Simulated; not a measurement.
`C[N](C)[Ga]([NH2])[SH]` + H–F → `C[N](C)[Ga]([F])[SH]` + NH₃  (ligand exchange at a Ga–N bond)

Isolated molecules relaxed with PBE0-D4/def2-TZVP; ΔE leaves out vibrations. CCSD(T)/CBS adds triple-zeta CCSD(T) − MP2 to the extrapolated MP2 energy (def2 sets, frozen cores). This one scheme is used for every species. DFT in def2-TZVPP. B3LYP here is the variant with VWN-RPA as its local correlation; programs differ in this. For Ga outer-core shells are correlated without core-valence functions, which leaves a few kJ/mol of doubt a bond. Scalar relativity is left out up to krypton. One conformer a species, not always the lowest.

Problem. Is it downhill or uphill in electronic energy at CCSD(T)/CBS, and by how much? (An estimate is asked.)

Solution. The calculation gave: Downhill: ΔE = -50.9 kJ/mol.

Problem. What do these levels give: PBE-D4, r2SCAN-D4, PBE0-D4, B3LYP-D4, ωB97M-V, r2SCAN, PBE0, B3LYP, SCS-MP2/def2-TZVPP, CCSD(T)/def2-TZVPP, HF/def2-QZVPP, MP2/CBS(def2)? (Best estimate.)

Solution. The program gave: PBE-D4 -60.9, r2SCAN-D4 -66.2, PBE0-D4 -57.6, B3LYP-D4 -63.1, ωB97M-V -62.0, r2SCAN -67.7, PBE0 -62.2, B3LYP -71.3, SCS-MP2/def2-TZVPP -58.8, CCSD(T)/def2-TZVPP -56.3, HF/def2-QZVPP -75.2, MP2/CBS(def2) -47.5 kJ/mol.

Largest T1 diagnostic among the species: 0.013.

From PBE to PBE0 (25 % exact exchange), in def2-TZVPP and without D4, ΔE moves by +3.9 kJ/mol. The D4 term adds +8.1 kJ/mol with B3LYP and +4.6 kJ/mol with PBE0; it sums over pairs of atoms, weighted by their polarisabilities, and B3LYP, whose exchange is more repulsive, gets the larger term. In def2-TZVPP, CCSD(T) changes the Hartree–Fock value by +17.8 kJ/mol (the triples alone add +1.6 kJ/mol) and MP2 changes it by +21.2 kJ/mol.

Wall-clock times of runs on species here (2 to 15 atoms): B97M-V/def2-TZVPP single point (2 runs), 0.45 to 1.2 s each on 2 threads; PBE0-D4/def2-TZVP relaxation (4 runs), 0.76 to 39 s each on 2 threads, plus one NVIDIA H100 GPU for 2 of the runs. The processor was AMD EPYC 7R13 (where recorded). Some hosts and some GPUs were shared with other jobs. The program was a development build.
